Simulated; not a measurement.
**Worked example: the barrier**

An elementary step of C3H10Si, singlet (C₃H₁₀Si (CC[SiH2]C) → CH₄Si ([CH3][SiH]) + C₂H₆ (CC); bonds formed: C2–H4; bonds broken: Si1–C2, Si1–H4). “Start” is the structure reached by relaxing down from the saddle towards the reactants; PBE0-D4/def2-TZVP structures. The saddle:

```xyz
14
angstrom
Si -0.2460 1.6067 0.2913
C 1.0447 -0.2591 0.4283
C 1.0082 -1.1713 -0.7740
H 1.0088 1.0643 -0.3470
H -0.0101 1.7955 1.7520
C -1.8265 0.6117 0.0180
H 0.4614 -0.6412 1.2648
H 2.0540 -0.0391 0.7780
H 1.4966 -2.1258 -0.5555
H 1.5182 -0.7318 -1.6361
H -0.0179 -1.3928 -1.0752
H -1.9186 -0.2485 0.6876
H -2.6871 1.2661 0.1839
H -1.8857 0.2655 -1.0162
```

Basis: def2-TZVPP and def2-QZVPP; cores frozen in the correlated methods.

Energies in eV:

| quantity | saddle | start |
| --- | --- | --- |
| Hartree–Fock, triple zeta (X = 3) | -11109.94094 | -11113.89223 |
| Hartree–Fock, quadruple zeta (X = 4) | -11110.34650 | -11114.29850 |
| MP2 correlation, X = 3 | -18.93382 | -18.18178 |
| MP2 correlation, X = 4 | -20.09174 | -19.33982 |
| CCSD(T) correlation, X = 3 | -21.29599 | -20.50119 |

Task: Work out the barrier at the basis limit: extrapolate Hartree–Fock as E(X) = E∞ + A exp(−7.88 √X) and the MP2 correlation as E(X) = E∞ + B X^−2.97 (the exponents that Neese and Valeev fitted for def2-TZVPP and QZVPP), then add CCSD(T) − MP2 in triple zeta.

Result: Each step is linear, so take the differences first (saddle − start): Hartree–Fock 3.95129 (X = 3) and 3.95200 (X = 4); MP2 correlation -0.75204 and -0.75192; CCSD(T) correlation -0.79480.
Two points give E∞ = E(4) + w [E(4) − E(3)], with w = 1/(exp(7.88 (2 − √3)) − 1) = 0.1377 for Hartree–Fock and w = 1/((4/3)^2.97 − 1) = 0.7407 for the correlation.
Hartree–Fock: 3.95200 + 0.1377 × 0.00071 = 3.9521 eV.
MP2 correlation: -0.75192 + 0.7407 × 0.00012 = -0.7518 eV.
CCSD(T) − MP2: -0.79480 − (-0.75204) = -0.0428 eV.
Sum: 3.9521 + (-0.7518) + (-0.0428) = 3.1575 eV, or 72.81 kcal/mol. Plain CCSD(T) in triple zeta gives 3.1565 eV, so the larger basis shifts the result by 0.0010 eV.

T1 diagnostic: at most 0.014. The restricted Hartree–Fock reference is unstable towards an unrestricted one at one or more of these structures.

Losses and insertions of silylenes and their heavier kin drive the gas-phase chemistry of silicon and germanium vapour deposition.

Labels in which every atom is bracketed show which atoms are joined, not bond orders.

For scale, one of the runs: CCSD(T)/def2-TZVPP, 275 basis functions, launched by `dft run in.yaml --threads 4 --pin off --events-out ev --progress --plain --max-ram 9574MiB`. The run took 2.2 min on 4 CPU threads of an Arm Neoverse V2 (shared host), with 7.4 GiB of host memory at its peak.
